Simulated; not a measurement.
Results of a calculation; reference values are marked as such.
H, configuration 2p1 (not the ground configuration). Code: a radial shooting solver on a logarithmic mesh with Libxc functionals. Model: scalar-relativistic Kohn-Sham, PBE, spin-polarised, spherical densities, finite nucleus; open shells are filled with parallel spins first; Gaussian nuclear charge, rms radius 0.8783 fm.

X-ray form factor f0, the Fourier transform of the density (f0(0) = 1):

sin(theta)/lambda (1/angstrom)  f0 (electrons)
0.05                                     0.589
0.1                                      0.130
0.15                                    -0.006
0.2                                     -0.016
0.25                                    -0.009
0.3                                     -0.004
0.4                                     -0.001
0.5                                     0.000
0.6                                     0.000
0.8                                     0.000
1                                       0.000
1.25                                    0.000
1.5                                     0.000
2                                       0.000

The run behind this took 0.07 s of wall time on one thread (processor not recorded).
